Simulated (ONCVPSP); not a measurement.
# dysprosium: ONCV pseudisation with PBE, scalar-relativistic reference atom.

ONCVPSP 4.0.1 input, shortened (lines: element, Z, core and valence counts, functional; n l f; lmax; l rc ep ncon nbas qcut; lloc lpopt rc5 dvloc0; l nproj debl; icmod fcfact rcfact), PBE, scalar-relativistic:

```
  Dy 66.00   10    3        4      upf
    1    0    2.00
    2    0    2.00
    2    1    6.00
    3    0    2.00
    3    1    6.00
    3    2   10.00
    4    0    2.00
    4    1    6.00
    4    2   10.00
    5    0    2.00
    4    3   10.00
    5    1    6.00
    6    0    2.00
    3
    0    2.90    0.00    4    8    1.90
    1    2.40    0.00    3    7    6.30
    2    3.05    0.10    4    8    3.80
    3    0.75    0.00    4    8   19.30
    3    5    0.75    0.00
    0    2    1.20
    1    2    1.70
    2    2    2.60
    3    0    3.70
    3    6.00    1.50
```

All-electron outer shells of the reference configuration (PBE, scalar-relativistic, ld1.x):

```json
{"shell": "5p", "level (eV)": "-25.35", "outermost node (bohr)": "0.67", "outermost maximum (bohr)": "1.33"}
{"shell": "6s", "level (eV)": "-3.75", "outermost node (bohr)": "1.57", "outermost maximum (bohr)": "3.48"}
{"shell": "4f", "level (eV)": "-3.11", "outermost node (bohr)": "–", "outermost maximum (bohr)": "0.54"}
```

Problem. Is a potential produced?

Solution. No. ONCVPSP 4.0.1 stopped with "sratom123: lschfb convergence ERROR n,l,iter= 4 3 4": the all-electron bound-state solver failed for one shell.

The ONCVPSP run behind this lasted 0.07 s of wall time on one thread (processor not recorded).
